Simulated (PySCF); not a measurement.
Ligand exchange on a metal centre used in film growth or etching (Zr NH2-OCH3). All species are isolated molecules in the gas phase. One relaxed conformer stands for each flexible species; it need not be the lowest.

Calculation: PBE-D3(BJ)/def2-TZVP // PBE-D3(BJ)/def2-SVP run with PySCF. All candidates: neutral, multiplicity 1. 

| Property | Value |
|---|---|
| HOMO | -5.34 eV |
| HOMO–LUMO gap | 4.50 eV |
| LUMO | -0.84 eV |

**Question.** Name which member has these values.
A. [Zr(OCH3)4]
B. [Zr(NH2)3(OCH3)]
C. [Zr(NH2)(OCH3)3]
D. [Zr(NH2)4]

**Answer.** D, [Zr(NH2)4]. The others give [Zr(NH2)(OCH3)3]: -5.41 eV, 4.77 eV, -0.65 eV; [Zr(OCH3)4]: -6.02 eV, 5.47 eV, -0.54 eV; [Zr(NH2)3(OCH3)]: -5.36 eV, 4.68 eV, -0.68 eV
